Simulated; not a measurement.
Valence configurations of neutral francium (all share [Rn]). All-electron calculation, Dirac Kohn-Sham, BLYP, spin-unpolarised, spherical densities, finite nucleus; open shells are shared between the two j in proportion to 2j + 1; Fermi nuclear charge, rms radius 5.6951 fm. Program: a radial shooting solver on a logarithmic mesh with Libxc functionals. Energies are relative to 7s1; eigenvalues in eV.

| valence | E (eV) | e(6d3/2) | e(6d5/2) | e(7p1/2) | e(7p3/2) | e(7s1/2) |
|---|---|---|---|---|---|---|
| 7s1 | 0.000 | - | - | - | - | -2.114 |
| 6d1 | 1.965 | -0.564 | -0.486 | - | - | - |
| 7p1 | 1.672 | - | - | -1.295 | -1.040 | - |
| 6d0.5 7s0.5 | 0.980 | -0.424 | -0.353 | - | - | -2.348 |

NIST lists [Rn] 7s1 as the ground configuration; this level of theory agrees among the configurations tried. The energies are those of spherical spin-averaged densities, not of single terms. No valid solution was reached for [Rn] 5f0.5 7p0.5; [Rn] 5f1.

Cost: 6 timed runs behind this (2 unconverged or failed) lasted 0.22 to 2.3 s of wall time each (median 0.24 s), on one thread (processor not recorded).
